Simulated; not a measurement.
Consider the ligand exchange at a B–C bond: `BC=S` + `C[Si](O)(O)O` → `BO[Si](C)(O)O` + `C=S`.

Computed with an electronic-structure code on PBE0-D4/def2-TZVP structures; ΔE is electronic, products minus reactants. CBS: MP2 limit from def2 TZ/QZ plus the TZ coupled-cluster correction, frozen cores. This one scheme is used for every species. DFT in def2-TZVPP. One conformer a species, not always the lowest. Close contacts that the SMILES don't draw, and that count in the energies: S···B 2.17 Å in `BC=S`.

`BC=S`:

```xyz
6

B     0.131   -0.063    0.705
C    -0.238    0.349   -0.717
S     0.230   -1.130   -1.184
H    -0.719   -0.502    1.422
H     1.219    0.205    1.124
H    -0.624    1.141   -1.351
```

`C[Si](O)(O)O`:

Z-matrix (Å, degrees):
```
C
Si 1 1.847
H 1 1.092 2 110.3
H 1 1.092 2 110.9 3 120.0
H 1 1.093 2 111.2 3 -119.5
O 2 1.639 1 113.1 3 -57.4
O 2 1.647 1 112.4 3 -174.5
O 2 1.637 1 105.6 3 62.1
H 6 0.958 2 116.0 1 -107.2
H 7 0.958 2 117.9 1 -59.1
H 8 0.959 2 116.8 1 -166.6
```

`BO[Si](C)(O)O`:

Z-matrix (Å, degrees):
```
Si
O 1 1.651
O 1 1.639 2 103.0
C 1 1.844 2 112.9 3 -122.8
O 1 1.634 2 108.2 3 119.1
B 2 1.345 1 133.8 3 87.4
H 3 0.958 1 117.6 2 171.0
H 4 1.092 1 110.8 2 60.2
H 4 1.093 1 110.6 2 -179.8
H 4 1.092 1 110.8 2 -60.3
H 5 0.959 1 117.6 2 -48.7
H 6 1.200 2 118.2 1 -177.0
H 6 1.205 2 120.4 1 3.5
```

`C=S`:

```xyz
4

C    -0.091    0.038   -0.047
S     1.237   -0.524    0.644
H    -0.340   -0.176   -1.087
H    -0.806    0.662    0.490
```

```csv
species,ωB97X-V energy (Eh)
`BC=S`,-462.85032
`C[Si](O)(O)O`,-557.05982
`BO[Si](C)(O)O`,-582.53908
`C=S`,-437.41275
```

(1) Work out ΔE.

Largest T1 diagnostic among the species: 0.021, so the coupled-cluster value is less sure than usual.

## Answers

(1) ΔE = (-582.53908) + (-437.41275) − (-462.85032) − (-557.05982) = -0.04169 Eh = -109.5 kJ/mol. CCSD(T)/CBS gives -107.1 kJ/mol.

From PBE to PBE0 (25 % exact exchange), in def2-TZVPP and without D4, ΔE moves by −9.9 kJ/mol. In def2-TZVPP, CCSD(T) changes the Hartree–Fock value by +35.6 kJ/mol (the triples alone add +7.0 kJ/mol) and MP2 changes it by +41.4 kJ/mol.

Wall-clock times of runs on species here (4 to 13 atoms): PBE0-D4/def2-TZVPP single point (4 runs), 0.6 to 2 s each on 2 to 4 threads, plus one NVIDIA H100 GPU for one of the runs; wB97X-V/def2-TZVPP single point (4 runs), 1.9 to 3.2 s each on 2 to 4 threads, plus one NVIDIA H100 GPU for one of the runs; PBE0-D4/def2-TZVP relaxation (4 runs), 3.9 to 49 s each on 2 to 4 threads, plus one NVIDIA H100 GPU for one of the runs; PBE0-D4/def2-TZVP vibrational analysis (3 runs), 12 to 68 s each on 2 to 4 threads. They ran on various AMD EPYC, Arm Neoverse and Intel Xeon processors (where recorded). Some hosts and some GPUs were shared, and the program was a development build.
